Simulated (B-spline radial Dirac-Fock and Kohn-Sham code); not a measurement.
Method: multi-electron Dirac-Fock with separately optimised hole states, Breit and Lamb-shift corrections added in first order. Computed with an atomic code on a B-spline grid. Free neutral atoms.

Problem. Order these X-ray lines by photon energy, lowest first.
A. Lu Lℓ
B. Pm Lη
C. Sm Lα1
D. Cm Mζ1
E. Fm Mζ1
F. Sn Lα1

Solution. D (2798.6 eV), E (3110.0 eV), F (3444.7 eV), B (5360.6 eV), C (5635.9 eV), A (6746.2 eV).
